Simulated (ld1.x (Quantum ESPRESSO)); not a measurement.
# Scattering properties, ultrasoft potential for scandium (Sc)

scandium, ultrasoft, made with ld1.x (Quantum ESPRESSO) 7.5 (LDA (PZ), scalar-relativistic). Core [Ar], reference 3d1 4s1.5 4p0.5. Waves: 4s (bound): rcut 3.15, rcutus 3.65 bohr; 4s channel at 4.1 Ry: rcut 3.15, rcutus 3.65 bohr; 4p (bound): rcut 2.75, rcutus 3.15 bohr; 4p channel at 0.25 Ry: rcut 2.75, rcutus 3.15 bohr; 3d (bound): rcut 1.90, rcutus 2.45 bohr; 3d channel at 4.55 Ry: rcut 1.90, rcutus 2.45 bohr. Local part: all-electron potential smoothed inside 3.65 bohr (lloc = -1). Core correction: Bessel-smoothed model core inside 2.24 bohr. Augmentation charge: built from norm-conserving waves at rcut, not smoothed further.

The phase is arctan(r·u′/u) with u = r·R(r), unwrapped; energies in Ry, scanned from -2 to 5 Ry. A pole is an energy at which the radial function vanishes at the test radius. The pseudo phase is shifted by a multiple of π to meet the all-electron one at the reference energy, and phase errors are pseudo minus all-electron; the curves can meet again beyond the range given. Levels narrower than the energy grid can be missing from the lists of poles.

Q: For each channel, where are the poles, and over which energies does the pseudopotential scatter like the atom?

A:

| channel | radius (bohr) | reference energy (Ry) | poles, all-electron | poles, pseudo | unbroken range about the reference energy with phases within 0.05 rad | phase error 1 Ry above the reference energy (rad) |
| --- | --- | --- | --- | --- | --- | --- |
| s | 3.95 | -0.34 | 0.22, 3.60 | 0.26, 4.37 | below 0.9 | +0.029 |
| p | 3.95 | -0.13 | 0.75, 4.18 | 0.75, 4.33 | below 1.8 | +0.002 |
| d | 3.95 | -0.29 | -0.23, 1.71 | -0.22, 3.35 | -0.3 to 0.0 | +1.337 |

A Bessel basis up to 400 Ry misses an occupied level by 0.32 Ry, so cutoffs and ghosts were not judged.

Phases in the d channel:

```json
{"E (Ry)": "-2.00", "all-electron": "1.390", "pseudo": "1.391"}
{"E (Ry)": "-1.76", "all-electron": "1.377", "pseudo": "1.379"}
{"E (Ry)": "-1.52", "all-electron": "1.362", "pseudo": "1.365"}
{"E (Ry)": "-1.28", "all-electron": "1.342", "pseudo": "1.346"}
{"E (Ry)": "-1.04", "all-electron": "1.314", "pseudo": "1.320"}
{"E (Ry)": "-0.80", "all-electron": "1.269", "pseudo": "1.280"}
{"E (Ry)": "-0.56", "all-electron": "1.168", "pseudo": "1.188"}
{"E (Ry)": "-0.32", "all-electron": "-0.543", "pseudo": "-0.528"}
{"E (Ry)": "-0.08", "all-electron": "-1.808", "pseudo": "-1.768"}
{"E (Ry)": "0.16", "all-electron": "-2.001", "pseudo": "-1.897"}
{"E (Ry)": "0.40", "all-electron": "-2.348", "pseudo": "-2.031"}
{"E (Ry)": "0.64", "all-electron": "-3.372", "pseudo": "-2.263"}
{"E (Ry)": "0.88", "all-electron": "-4.224", "pseudo": "-2.786"}
{"E (Ry)": "1.12", "all-electron": "-4.493", "pseudo": "-3.641"}
{"E (Ry)": "1.36", "all-electron": "-4.613", "pseudo": "-4.154"}
{"E (Ry)": "1.60", "all-electron": "-4.685", "pseudo": "-4.376"}
{"E (Ry)": "1.84", "all-electron": "-4.740", "pseudo": "-4.490"}
{"E (Ry)": "2.08", "all-electron": "-4.790", "pseudo": "-4.560"}
{"E (Ry)": "2.32", "all-electron": "-4.846", "pseudo": "-4.606"}
{"E (Ry)": "2.56", "all-electron": "-4.922", "pseudo": "-4.640"}
{"E (Ry)": "2.80", "all-electron": "-5.062", "pseudo": "-4.667"}
{"E (Ry)": "3.04", "all-electron": "-5.458", "pseudo": "-4.689"}
{"E (Ry)": "3.28", "all-electron": "-6.771", "pseudo": "-4.707"}
{"E (Ry)": "3.52", "all-electron": "-7.438", "pseudo": "-4.724"}
{"E (Ry)": "3.76", "all-electron": "-7.626", "pseudo": "-4.739"}
{"E (Ry)": "4.00", "all-electron": "-7.711", "pseudo": "-4.754"}
{"E (Ry)": "4.24", "all-electron": "-7.761", "pseudo": "-4.768"}
{"E (Ry)": "4.48", "all-electron": "-7.796", "pseudo": "-4.783"}
{"E (Ry)": "4.72", "all-electron": "-7.823", "pseudo": "-4.799"}
{"E (Ry)": "4.96", "all-electron": "-7.846", "pseudo": "-4.817"}
```

Cost: the run behind this took 0.78 s of wall time on one thread (processor not recorded).
